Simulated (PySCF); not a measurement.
# Spin-rotation constants: `C[S][Ti]([S]C)([S]C)[S]C`, C$_{4}$H$_{12}$S$_{4}$Ti

Geometry:
```
atom   x (Å)   y (Å)   z (Å)
 Ti1   0.014   0.004  -0.014
  S2  -0.124  -0.019   2.260
  C3   1.050  -1.418   2.365
  H4   0.675  -2.252   1.763
  H5   1.115  -1.714   3.411
  H6   2.032  -1.089   2.011
  S7   2.194   0.206  -0.652
  C8   1.752  -0.011  -2.413
  H9   1.345  -1.017  -2.560
 H10   2.663   0.108  -2.997
 H11   1.022   0.754  -2.700
 S12  -1.156   1.770  -0.854
 C13  -0.285   2.930   0.261
 H14  -0.637   2.772   1.284
 H15  -0.528   3.942  -0.062
 H16   0.797   2.763   0.188
 S17  -0.857  -1.947  -0.809
 C18  -2.526  -1.503  -0.205
 H19  -2.472  -1.246   0.859
 H20  -3.167  -2.373  -0.345
 H21  -2.907  -0.662  -0.793
```

Theory: GIAO PBE/def2-SVP (def2-TZVP on Ti) magnetisability, rotational g tensor and spin-rotation constants, non-relativistic, gas phase in PySCF 2.14.0. Geometry: GFN2-xTB.

Q: Give the nuclear spin-rotation constants along the inertial axes (H = +C I·J) beside the isotropic shieldings.

A: Rotational constants 0.6716, 0.5992, 0.5967 GHz. A star marks the isotopologue with that one atom substituted, in its own axes.
```tsv
atom	isotope	Caa (kHz)	Cbb (kHz)	Ccc (kHz)	mean (kHz)	σ (ppm)
H4	1H	-0.028	-0.055	-0.015	-0.033	27.8
H5	1H	-0.018	-0.071	-0.021	-0.037	28.9
H6	1H	-0.029	-0.035	-0.035	-0.033	27.8
H9	1H	-0.029	-0.035	-0.033	-0.033	27.8
H10	1H	-0.020	-0.019	-0.071	-0.037	28.9
H11	1H	-0.026	-0.016	-0.056	-0.033	27.9
H14	1H	-0.029	-0.028	-0.043	-0.033	28.1
H15	1H	-0.012	-0.025	-0.071	-0.036	28.9
H16	1H	-0.037	-0.015	-0.047	-0.033	27.8
H19	1H	-0.030	-0.053	-0.014	-0.033	27.8
H20	1H	-0.015	-0.071	-0.023	-0.036	28.9
H21	1H	-0.030	-0.036	-0.032	-0.033	27.9
S2	33S*	0.243	0.360	0.254	0.286	56.9
C3	13C*	0.101	0.085	0.070	0.085	170.9
```
For the geometry as given, no vibrational averaging.

Run time: the PySCF run behind this (21 atoms in its input) took 6.4 min of wall time on one thread of Intel Xeon at 2.5 GHz, with a peak memory of 1.4 GiB. The host was shared with other jobs, which can slow a run.
